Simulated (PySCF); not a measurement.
These compounds are isomers of formula C₆H₁₀OSi.

A. SMILES C(#CC(=C)CO)[SiH2]C
B. `COC1=CC(C)=C[SiH2]1`
C. `InChI=1S/C6H10OSi/c1-2-5-3-6(8)7-4-5/h3-4H,2H2,1,8H3`

Spectrum 1. 1H NMR (300 MHz, computed): δ 5.51 (s, 1H), 4.92 (t, 1H), 4.58 (m, 2H), 3.76 (s, 3H), 2.08 (s, 3H). 13C{1H} NMR (computed): δ 183.0 (C), 168.2 (C), 117.8 (CH), 108.0 (CH), 58.1 (CH3), 26.3 (CH3).

Spectrum 2. 1H NMR (300 MHz, computed): δ 7.73 (m, 1H), 6.97 (m, 1H), 4.43 (s, 3H), 2.57 (q, 2H), 1.20 (t, 3H). 13C{1H} NMR (computed): δ 153.2 (C), 151.2 (CH), 135.8 (C), 131.9 (CH), 22.9 (CH2), 22.0 (CH3).

Spectrum 3. 1H NMR (300 MHz, computed): δ 5.87 (m, 1H), 5.82 (m, 1H), 4.56 (q, 2H), 4.34 (s, 2H), 1.22 (br s, 1H), 0.37 (t, 3H). 13C{1H} NMR (computed): δ 140.1 (C), 131.3 (CH2), 113.0 (C), 101.4 (C), 71.1 (CH2), -4.7 (CH3).

[PySCF: σ from GIAO-PBE0/pcSseg-1; geometry from GFN2-xTB; one computed conformer; in vacuum; fast rotation and ring inversion assumed for equivalent nuclei; non-relativistic]

Chemical shifts δ = σref − σ; 1H and 13C vs TMS, all at this level. Where no couplings were computed, multiplicities follow the n + 1 count of equivalent neighbours, and m marks all less simple cases (inequivalent or close neighbours, rings, F or P nearby). Shifts are as computed. Against solution values, carbons near 30 ppm lie about +3 ppm off and those near 130 ppm about +5 ppm. Of 1211 compounds with measured shifts, 218 miss one by over three times the rms of a fit or turn the order of signals round; such compounds aren't used in these exercises. OH and NH positions are gas-phase values without hydrogen bonding to other molecules.

Task: Which spectrum belongs to which compound?

Result: 1–B, 2–C, 3–A.

- Spectrum 1 (B): 6 13C signals; δC 183.0 is an alkene carbon bearing oxygen; δC 108.0 is an alkene CH.
- Spectrum 2 (C): 6 13C signals; δC 131.9 is an aromatic CH; δC 22.9 is an sp3 CH2 on an aromatic ring.
- Spectrum 3 (A): 6 13C signals; δC 140.1 is a fully substituted alkene carbon; δC 131.3 is a terminal =CH2 carbon.

Timing: 3 timed runs behind this (PBE0/pcSseg-1 NMR shielding; inputs of 18 atoms) took 23 to 38 s of wall time each, on one thread of AMD EPYC 9R14 or Arm Neoverse V2. The hosts were shared with other jobs.
